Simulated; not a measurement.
Results of a calculation; reference values are marked as such.
Bh II, configuration [Rn] 5f14 6d4 7s2.

Code: a radial shooting solver on a logarithmic mesh with Libxc functionals. Model: Dirac Kohn-Sham, BLYP, spin-unpolarised, spherical densities, finite nucleus; open shells fill j = l - 1/2 first; Fermi nuclear charge, rms radius 5.97 fm (estimated from 0.836 A^(1/3) + 0.57 fm).

Energy parts (eV):
part                       energy
total                 -1137276.48
kinetic                1547442.43
electron-nucleus      -3078423.83
Hartree                 411176.81
exchange-correlation    -17471.90

Orbitals (lengths in bohr, moments of r in powers of bohr; r(90%) holds 90 % of the orbital's charge):
orbital,occ.,eigenvalue (eV),<r>,r(90%)
1s1/2,2,-169267.2,0.01070,0.0202
2s1/2,2,-33644.15,0.04394,0.0706
2p1/2,2,-32705.33,0.03454,0.0600
2p3/2,4,-24313.13,0.04705,0.0767
3s1/2,2,-8895.405,0.1157,0.172
3p1/2,2,-8443.669,0.1074,0.164
3p3/2,4,-6436.136,0.1297,0.195
3d3/2,4,-5727.145,0.1108,0.173
3d5/2,6,-5364.759,0.1171,0.181
4s1/2,2,-2472.773,0.2487,0.357
4p1/2,2,-2255.643,0.2446,0.355
4p3/2,4,-1694.495,0.2860,0.412
4d3/2,4,-1354.673,0.2780,0.411
4d5/2,6,-1259.797,0.2894,0.426
4f5/2,6,-812.5309,0.2696,0.412
4f7/2,8,-785.1819,0.2749,0.419
5s1/2,2,-611.8649,0.4972,0.700
5p1/2,2,-517.6889,0.5078,0.721
5p3/2,4,-363.2891,0.5919,0.839
5d3/2,4,-225.8469,0.6345,0.917
5d5/2,6,-203.4885,0.6613,0.957
5f5/2,6,-46.1306,0.8220,1.26
5f7/2,8,-42.0468,0.8443,1.30
6s1/2,2,-105.0245,1.056,1.49
6p1/2,2,-73.9475,1.147,1.64
6p3/2,4,-46.2831,1.401,2.02
6d3/2,4,-13.4333,1.999,3.06
6d5/2,0,-11.6366,2.153,3.31
7s1/2,2,-14.5319,2.730,3.95

The highest occupied level is 6d3/2 at -13.433 eV. The density falls to 0.001 e/bohr^3 at r = 4.38 bohr.

Timing: the calculation behind this took 0.15 s (wall time) on one thread (processor not recorded).
